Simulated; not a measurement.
Cost and result for the atomization energy of C8H18O3S, SMILES `CCCCOS(=O)OCCCC` (30 atoms, 29 bonds).

```csv
atom,x (Å),y (Å),z (Å)
C1,1.7661,1.8071,3.3160
C2,2.5136,0.6255,2.7168
C3,1.6353,-0.4087,2.0187
C4,1.1744,-0.0442,0.6273
O5,0.2603,1.0567,0.6875
S6,0.1478,1.9344,-0.6797
O7,-0.7571,2.9926,-0.3022
O8,-0.6412,0.8835,-1.6095
C9,-2.0036,0.5659,-1.2572
C10,-2.5400,-0.4677,-2.2175
C11,-1.9300,-1.8615,-2.1042
C12,-0.5551,-2.0181,-2.7355
H13,1.0181,1.4656,4.0371
H14,1.2440,2.3902,2.5579
H15,2.4542,2.4716,3.8438
H16,3.2732,0.9827,2.0109
H17,3.0650,0.1180,3.5150
H18,0.7591,-0.6374,2.6355
H19,2.1929,-1.3462,1.9156
H20,2.0327,0.2274,-0.0011
H21,0.6692,-0.8930,0.1547
H22,-2.0236,0.1941,-0.2280
H23,-2.5899,1.4858,-1.3001
H24,-3.6153,-0.5317,-2.0173
H25,-2.4397,-0.0922,-3.2417
H26,-2.6146,-2.5728,-2.5775
H27,-1.8901,-2.1467,-1.0456
H28,-0.2079,-3.0514,-2.6587
H29,-0.5841,-1.7566,-3.7970
H30,0.1864,-1.3729,-2.2640
```

Charge 0, multiplicity 1. All single points use the PBE0-D4/def2-TZVP geometry. It is one conformer, not always the lowest. Program: an electronic-structure code. All runs use 11 threads of an AMD EPYC 7R13 on a shared host and a whole NVIDIA H100 80 GB. Times are those of one run each, without the atoms' runs, and a repeat can differ threefold. Electronic energies, without spin–orbit coupling; frozen cores. CCSD(T)/CBS adds CCSD(T) − MP2 in def2-TZVPP to the MP2 limit, and its time is that of the two runs behind it. T1 = 0.013. B3LYP takes the VWN-RPA correlation (the form of Gaussian; ORCA's B3LYP/G).

CCSD(T)/CBS is a level of theory with its own doubt, some kJ/mol a heavy atom from the limit and from the frozen cores, so smaller differences don't rank the functionals.

```json
{"level": "PBE0-D4/def2-TZVPP", "functions": "635", "wall time": "3 s", "atomization (kJ/mol)": "11901.5", "difference from CCSD(T)/CBS": "71.5", "per bond": "2.5"}
{"level": "B2PLYP/def2-TZVPP", "functions": "635", "wall time": "4.9 s", "atomization (kJ/mol)": "11692.8", "difference from CCSD(T)/CBS": "-137.2", "per bond": "-4.7"}
{"level": "r2SCAN-D4/def2-TZVPP (with forces)", "functions": "635", "wall time": "4.9 s", "atomization (kJ/mol)": "11878.1", "difference from CCSD(T)/CBS": "48.1", "per bond": "1.7"}
{"level": "PBE-D4/def2-TZVPP (with forces)", "functions": "635", "wall time": "5.5 s", "atomization (kJ/mol)": "12129.9", "difference from CCSD(T)/CBS": "299.9", "per bond": "10.3"}
{"level": "ωB97M-V/def2-TZVPP (with forces)", "functions": "635", "wall time": "5.5 s", "atomization (kJ/mol)": "11870.3", "difference from CCSD(T)/CBS": "40.3", "per bond": "1.4"}
{"level": "B3LYP-D4/def2-TZVPP (with forces)", "functions": "635", "wall time": "6 s", "atomization (kJ/mol)": "11818.6", "difference from CCSD(T)/CBS": "-11.4", "per bond": "-0.4"}
{"level": "ωB97X-V/def2-TZVPP", "functions": "635", "wall time": "6 s", "atomization (kJ/mol)": "11855.3", "difference from CCSD(T)/CBS": "25.3", "per bond": "0.9"}
{"level": "MP2/def2-QZVPP", "functions": "1237", "wall time": "14 s", "atomization (kJ/mol)": "11912.1", "difference from CCSD(T)/CBS": "82.1", "per bond": "2.8"}
{"level": "CCSD(T)/def2-TZVPP", "functions": "635", "wall time": "120 s", "atomization (kJ/mol)": "11534.6", "difference from CCSD(T)/CBS": "-295.4", "per bond": "-10.2"}
{"level": "CCSD(T)/CBS(def2)", "functions": "–", "wall time": "2.1 min", "atomization (kJ/mol)": "11830.0", "difference from CCSD(T)/CBS": "0.0", "per bond": "0.0"}
```

The D4 term adds +116.6 kJ/mol with B3LYP and +64.2 kJ/mol with PBE0; it sums over pairs of atoms, weighted by their polarisabilities, and B3LYP, whose exchange is more repulsive, gets the larger term. In def2-TZVPP, CCSD(T) changes the Hartree–Fock value by +3005.3 kJ/mol (the triples alone add +185.3 kJ/mol) and MP2 changes it by +3208.0 kJ/mol; breaking electron pairs costs correlation energy, which Hartree–Fock lacks. From PBE to PBE0 (25 % exact exchange), in def2-TZVPP and without D4, the atomization energy moves by −217.9 kJ/mol: exact exchange takes away binding that semilocal exchange gives to molecules.
